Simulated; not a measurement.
Reactions of `[F][Mg][O][SiH3]`.

Program: an electronic-structure code. Geometries: PBE0-D4/def2-TZVP. ΔE: electronic, gas phase. CBS: MP2 limit from def2 TZ/QZ plus the TZ coupled-cluster correction, frozen cores. This one scheme is used for every species. For Br, Mg outer-core shells are correlated without core-valence functions, which leaves a few kJ/mol of doubt a bond. Scalar relativity is left out up to krypton. Each species was taken in one conformer, which may not be the lowest.

```csv
reaction,CCSD/CBS(def2) (kJ/mol)
`[F][Mg][O][SiH3]` + `CNC` → `C[N](C)[Mg][F]` + `O[SiH3]`,116
`[F][Mg][O][SiH3]` + `C[SiH2]BO` → `C[SiH2]BO[SiH3]` + `[OH][Mg][F]`,42
`[F][Mg][O][SiH3]` + CH₃OH → `C[O][Mg][O][SiH3]` + H–F,55
`[F][Mg][O][SiH3]` + HBr → `[F][Mg][Br]` + `O[SiH3]`,-51
`[F][Mg][O][SiH3]` + H₂ → `[F][MgH]` + `O[SiH3]`,134
`[F][Mg][O][SiH3]` + CH₃SH → `C[S][Mg][O][SiH3]` + H–F,62
`[F][Mg][O][SiH3]` + CH₃SH → `C[S][Mg][F]` + `O[SiH3]`,46
`[F][Mg][O][SiH3]` + NH₃ → `[NH2][Mg][O][SiH3]` + H–F,119
`[F][Mg][O][SiH3]` + H₂S → `[F][Mg][SH]` + `O[SiH3]`,27
`[F][Mg][O][SiH3]` + `[SiH3]P` → `[SiH3]P[SiH3]` + `[OH][Mg][F]`,97
```

Give the CCSD(T)/CBS values in the same order. (Best estimate.)

The calculation gave: 112, 42, 55, -49, 136, 60, 44, 118, 26, 93 kJ/mol.

Largest T1 diagnostic: 0.013, for `C[SiH2]BO`.

Wall-clock times of runs on species here: PBE0-D4/def2-TZVP vibrational analysis (22 runs), 0.15 s to 3 min each. They ran on 2 to 4 threads of various AMD EPYC, Arm Neoverse and Intel Xeon processors (where recorded), plus one NVIDIA H100 GPU for one of the runs. Some shared hosts and GPUs; development build.
